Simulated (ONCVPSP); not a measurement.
**LDA (Perdew-Zunger) ONCV dataset for potassium (K), scalar-relativistic all-electron reference.**

potassium (K), optimised norm-conserving Vanderbilt (ONCV), made with ONCVPSP 4.0.1 (LDA (Perdew-Zunger), scalar-relativistic). Core [Ne], reference 3s2 3p6 4s1. Waves: 3s+4s: rc 2.15 bohr, ncon 5, nbas 8, qcut 7.2 1/bohr, 2 projectors; 3p: rc 1.80 bohr, ncon 3, nbas 7, qcut 9.4 1/bohr, 2 projectors, debl 1.4 Ha; d scattering state at 0.37 Ha: rc 1.80 bohr, ncon 4, nbas 8, qcut 5.4 1/bohr, 2 projectors, debl 0.4 Ha. Local part: polynomial inside 1.20 bohr (lpopt 2, dvloc0 0 Ha). Core correction: polynomial model core, fcfact 0.2.

All-electron outer shells of the reference configuration (LDA (Perdew-Zunger), scalar-relativistic, ld1.x):

```
shell  level (eV)  outermost node (bohr)  outermost maximum (bohr)
   2p     -280.03                      –                      0.26
   3s      -35.18                   0.48                      1.07
   3p      -18.83                   0.45                      1.15
   4s       -2.43                   1.59                      4.03
```

Results:

```json
{
 "Cutoffs needed": "15 Ha and 24 Ha (the cutoffs (Ha) at which the residual kinetic energy of the hardest occupied pseudo-wave falls to 1 and 0.1 mHa per electron)",
 "Ghost test": "no bound ghost flagged; no localised positive-energy state flagged",
 "Largest excitation error": "+6.3 meV (all-electron minus pseudo) for 3s2 3p5 4s1, out of 4 test configurations",
 "rms error of d²Exc/dni dnj": "2.43 mHa without and 0.41 mHa with the model core"
}
```

Generation and tests took about 2.4 s on one core of a shared server CPU.
